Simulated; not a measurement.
Reactions of `C[SiH2]SP`.

Gas-phase electronic energies from the program, PBE0-D4/def2-TZVP geometries. CCSD(T)/CBS adds triple-zeta CCSD(T) − MP2 to the extrapolated MP2 energy (def2 sets, frozen cores). This one scheme is used for every species, atoms too. Functionals use def2-TZVPP. No spin–orbit coupling; open shells (•) take unrestricted orbitals. Spin–orbit coupling would lower the free atoms: a little for C, S, Si. Each species was taken in one conformer, which may not be the lowest.

| reaction | CCSD(T)/CBS(def2) (kcal/mol) |
| --- | --- |
| `C[SiH2]SP` + `FCCl` → `C[SiH2]C(F)Cl` + `PS` | ? |
| `C[SiH2]SP` → `PS` + `C[SiH]` | 71.6 |
| `C[SiH2]SP` + `C[SiH](S)Cl` → `C[SiH2]S[SiH](C)Cl` + `PS` | ? |
| `C[SiH2]SP` + `FCS` → `C[SiH2]SCF` + `PS` | 0.9 |
| `C[SiH2]SP` + `BN(C)C` → `BN(C)[SiH2]C` + `CSP` | 2.5 |
| `C[SiH2]SP` + `CBS` → `CBS[SiH2]C` + `PS` | 1.7 |
| `C[SiH2]SP` + `BNC` → `BN(C)[SiH2]C` + `PS` | ? |
| `C[SiH2]SP` + `OB(O)O` → `C[SiH2]OB(O)O` + `PS` | -7.9 |
| `C[SiH2]SP` → C• + 7 H• + P• + S• + Si• | 842.7 |
| `C[SiH2]SP` → `CSP` + `[SiH2]` | 83.7 |

Q: Fill in the missing values. (Best estimate.)

A: Computed: `C[SiH2]SP` + `FCCl` → `C[SiH2]C(F)Cl` + `PS`: +18.9 kcal/mol; `C[SiH2]SP` + `C[SiH](S)Cl` → `C[SiH2]S[SiH](C)Cl` + `PS`: -1.8 kcal/mol; `C[SiH2]SP` + `BNC` → `BN(C)[SiH2]C` + `PS`: +5.7 kcal/mol.

Largest T1 diagnostic: 0.014, for `[SiH2]`.

Wall-clock times of runs on species here (3 to 15 atoms): PBE0-D4/def2-TZVPP single point (18 runs), 0.25 to 7.5 s each on 2 to 4 threads, plus one NVIDIA H100 GPU for 2 of the runs; PBE0-D4/def2-TZVP vibrational analysis (13 runs), 0.9 s to 5 min each on 2 to 4 threads. They ran on various AMD EPYC and Arm Neoverse processors (where recorded). Some hosts and some GPUs were shared, and the program was a development build.
